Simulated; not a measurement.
Reactions of `O=C(O)[TeH]`.

Gas-phase electronic energies from the program, PBE0-D4/def2-TZVP geometries. CCSD(T)/CBS is the MP2 limit (def2-TZVPP, def2-QZVPP) plus CCSD(T) − MP2 in def2-TZVPP, frozen cores. This one scheme is used for every species. Elements past krypton have def2 core potentials. For Te outer-core shells are correlated without core-valence functions, which leaves a few kJ/mol of doubt a bond. Each species was taken in one conformer, which may not be the lowest.

```
                                                 reaction  CCSD(T)/CBS(def2) (kJ/mol)
                       `O=C(O)[TeH]` + H₂ → H₂Te + `O=CO`                         -40
           `O=C(O)[TeH]` + propene → `C=CC[TeH]` + `O=CO`                           ?
            `O=C(O)[TeH]` + `C=NC` → `C=NC[TeH]` + `O=CO`                           7
                   `O=C(O)[TeH]` + H₂O → `O=C(O)O` + H₂Te                         -16
        `O=C(O)[TeH]` + silanol → `O[SiH2][TeH]` + `O=CO`                         -89
                  `O=C(O)[TeH]` + PH₃ → `P[TeH]` + `O=CO`                         -54
`O=C(O)[TeH]` + `NC[SiH2]F` → `NC([TeH])[SiH2]F` + `O=CO`                           ?
```

Question: Fill in the missing values. (Best estimate.)

Answer: Computed: `O=C(O)[TeH]` + propene → `C=CC[TeH]` + `O=CO`: +9.5 kJ/mol; `O=C(O)[TeH]` + `NC[SiH2]F` → `NC([TeH])[SiH2]F` + `O=CO`: -10.0 kJ/mol.

Largest T1 diagnostic: 0.016, for `O=CO`.

Wall-clock times of runs on species here (2 to 11 atoms): PBE0-D4/def2-TZVPP single point (16 runs), 0.05 to 7.5 s each; PBE0-D4/def2-TZVP vibrational analysis (14 runs), 0.15 s to 2.5 min each. They ran on 2 to 4 threads of various AMD EPYC, Arm Neoverse and Intel Xeon processors (where recorded). Some hosts were shared, and the program was a development build.
